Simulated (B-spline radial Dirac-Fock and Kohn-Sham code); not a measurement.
Form factor and incoherent scattering function of Pu⁶¹⁺

System: Pu⁶¹⁺ in the configuration [Ar] 3d10 4s2 4p3.

Method: configuration-average Dirac-Fock orbitals. Computed with a radial B-spline solver. f₀ is the Fourier transform of the spherical electron density, S the Waller-Hartree incoherent function, and s = sin θ/λ.

| s (Å⁻¹) | f₀ | S |
| --- | --- | --- |
| 0 | 33.000 | 0.000 |
| 0.09 | 32.948 | 0.055 |
| 0.11 | 32.922 | 0.082 |
| 0.14 | 32.874 | 0.132 |
| 0.17 | 32.814 | 0.194 |
| 0.21 | 32.717 | 0.295 |
| 0.25 | 32.600 | 0.415 |
| 0.31 | 32.390 | 0.631 |
| 0.37 | 32.137 | 0.886 |
| 0.45 | 31.738 | 1.283 |
| 0.55 | 31.149 | 1.856 |
| 0.67 | 30.324 | 2.631 |
| 0.82 | 29.146 | 3.691 |
| 1 | 27.577 | 5.021 |
| 1.22 | 25.539 | 6.638 |
| 1.48 | 23.120 | 8.446 |
| 1.81 | 20.241 | 10.524 |
| 2.2 | 17.282 | 12.689 |
| 2.69 | 14.248 | 15.038 |
| 3.27 | 11.417 | 17.408 |
| 3.99 | 8.779 | 19.907 |
| 4.86 | 6.702 | 22.411 |
| 5.92 | 5.369 | 24.768 |

f₀ starts at the number of electrons, 33, and has fallen to half at s ≈ 2.33 Å⁻¹. The sum of ⟨r²⟩ over the electrons is 0.8775 bohr².
